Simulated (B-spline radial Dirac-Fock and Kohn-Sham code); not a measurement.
## Relativistic shifts of the levels of Cf⁷⁰⁺

System: Cf⁷⁰⁺, configuration 1s2 2s2 2p6 3s2 3p6 3d10.

Both columns are ΔSCF binding energies of the configuration average from a B-spline atomic structure program: non-relativistic Hartree-Fock with a point nucleus, and Dirac-Fock with a finite nucleus and the Coulomb interaction alone, averaged over the two j levels with weights 2j+1.

| shell | Hartree-Fock (eV) | Dirac-Fock (eV) | shift (eV) | shift (%) |
| --- | --- | --- | --- | --- |
| 1s | 119890.5 | 140750.8 | +20860.31 | +17.40 |
| 2s | 24963.1 | 30910.0 | +5946.93 | +23.82 |
| 2p | 24342.0 | 26497.7 | +2155.71 | +8.86 |
| 3s | 9571.4 | 11263.4 | +1692.02 | +17.68 |
| 3p | 9279.7 | 10002.2 | +722.50 | +7.79 |
| 3d | 8759.8 | 8838.9 | +79.13 | +0.90 |

Relativity binds 1s, 2s, 2p, 3s, 3p, 3d more strongly, among those listed most of all 2s in relative terms.

Values without a named source are computed, but for edge energies of neutral atoms, which are taken from tables.
